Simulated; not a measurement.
Input (SVWN5/def2-TZVPD):

Input:
```yaml
crystal:
  periodic: [false, false, false]
  atoms:
    - {symbol: Si, position_ang: [-0.11279078, -0.04753227, 0.67989811]}
    - {symbol: O, position_ang: [0.43321028, -1.25423642, -0.49036843]}
    - {symbol: H, position_ang: [1.18036507, -0.89573951, -0.98392959]}
    - {symbol: O, position_ang: [-0.28070294, 1.31850603, -0.42893945]}
    - {symbol: H, position_ang: [-0.82135288, 1.04703434, -1.18018088]}
basis:
  gaussian:
    orbitals: def2-TZVPD
hamiltonian:
  xc: {name: SVWN5}
total_charge: -1
magnetization: {spin_polarized: true, initial_magnetization: 1}
output: {forces: true}
```

Output:

```
Functional definition: SVWN5
integrals: 0.05 GiB planned
745 factors; their error is unknown
mean field: 0.48 GiB planned
mean field evaluation 1: about -11946.0450 eV, gradient 1.8e1 eV
mean field evaluation 2: about -11941.2440 eV, gradient 4.2e1 eV
mean field evaluation 4: about -11947.3042 eV, gradient 1.1e0 eV
mean field evaluation 8: about -11947.3045 eV, gradient 2.2e-2 eV
mean field evaluation 16: about -11947.3045 eV, gradient 1.4e-5 eV
mean field evaluation 32: about -11947.3045 eV, gradient 7.7e-6 eV
mean field -11947.30450466 eV, -439.0553423723 hartree, gradient 1.4e-5 eV, S^2 0.752464; 5 other end points of the search recorded, 0 dependent functions left out
the calculation of the forces begins
reference -11947.30454146 eV, -439.0553437250 hartree; 17, 16 occupied and 124, 125 virtual orbitals, 745 factors
Total energy: -11947.30454146 eV, -439.0553437250 hartree
Atom 0 at    -0.112791    -0.047532     0.679898 Å, force     0.090368     0.038083    -0.544734 eV/Å
Atom 1 at     0.433210    -1.254236    -0.490368 Å, force    -0.555709     0.072632     0.536407 eV/Å
Atom 2 at     1.180365    -0.895740    -0.983930 Å, force     0.409677     0.223455    -0.258740 eV/Å
Atom 3 at    -0.280703     1.318506    -0.428939 Å, force     0.355328    -0.157077     0.671484 eV/Å
Atom 4 at    -0.821353     1.047034    -1.180181 Å, force    -0.299664    -0.177093    -0.404418 eV/Å
Dipole moment:     0.122856     0.051774    -0.740572 e Å
```
